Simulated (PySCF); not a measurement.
Input for PySCF:
```python
from pyscf import gto, scf, dft

mol = gto.M(
    atom='''
C     1.26121159   -0.44024900   -0.04230778
C     0.20323145    0.61995707   -0.00133564
O    -1.30239606   -0.25887289   -0.08839287
H    -2.01133710    0.51393611    0.20653594
H    -0.06386939    1.29510195    0.92321557
H     0.05830027    1.27785677   -0.97703250
H     2.25437932    0.22681162   -0.03148354
H     1.18442710   -1.01209398    0.87401175
H     1.25237817   -1.00355438   -0.91878645
H    -1.24668923   -0.98991588    0.46669039
''',
    basis='6-31g',
    charge=1,
    verbose=4,
)

mf = dft.RKS(mol)
mf.xc = 'pbe0'
mf.kernel()
g = mf.nuc_grad_method()
grad = g.kernel()
```

**Question.** What does this run give for the Mulliken (on the basis functions themselves) charges in atom order, HOMO energy, HOMO-LUMO gap, number of basis functions, total energy?

**Answer.** 
```
Property                                                                                                                                                  Result
------------------------------------------------------------------  --------------------------------------------------------------------------------------------
Mulliken (on the basis functions themselves) charges in atom order  C1 -0.54, C2 -0.17, O3 -0.60, H4 0.51, H5 0.27, H6 0.29, H7 0.27, H8 0.23, H9 0.27, H10 0.47
HOMO energy                                                                                                                                            -15.75 eV
HOMO-LUMO gap                                                                                                                                            9.28 eV
number of basis functions                                                                                                                                     41
total energy                                                                                                                                        -155.0778 Eh
```
